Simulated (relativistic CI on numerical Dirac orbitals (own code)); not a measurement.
Radial Dirac CI calculation of At XLIII: levels, rates and radial parameters.

Command:

```sh
python run_levels.py task.json out
```

Input:

```
atom At  Z=85  charge=42  electrons=43
nucleus A=210  rms_radius_fm=5.5391
hamiltonian dirac-coulomb  breit=on  qed=on  c_scale=1
orbitals kli  potential=per-configuration
slater_scale 1
correlation none
mixing on
configurations
  [Kr] 4d7
  [Kr] 4d6 4f
  [Ar] 3d10 4s2 4p5 4d8
  [Kr] 4d5 4f2
  [Ar] 3d10 4s2 4p4 4d9
  [Ar] 3d10 4s 4p6 4d8
  [Ar] 3d10 4s2 4p5 4d7 4f
  [Ar] 3d10 4s 4p6 4d7 4f
  [Ar] 3d10 4p6 4d9
  [Ar] 3d10 4s2 4p5 4d6 4f2
  [Ar] 3d10 4s 4p5 4d9
  [Ar] 3d10 4s2 4p4 4d8 4f
  [Kr] 4d6 5s
  [Ar] 3d10 4p6 4d7 4f2
  [Kr] 4d6 5p
  [Kr] 4d5 4f 5p
  [Ar] 3d10 4s 4p6 4d6 4f2
  [Ar] 3d10 4s 4p5 4d8 4f
  [Kr] 4d6 5d
  [Ar] 3d10 4s2 4p4 4d8 5s
end
```

Hardware: one thread of Intel Xeon Platinum 8259CL, on a shared host. Rates were computed among at most 60 levels.

Problem. How large is the problem, and how long does it take?

Solution. 26059 determinants at the lowest M give 26059 levels; 143 SCF iterations in all; about 440 s of CPU and 2.2 GiB at the peak.
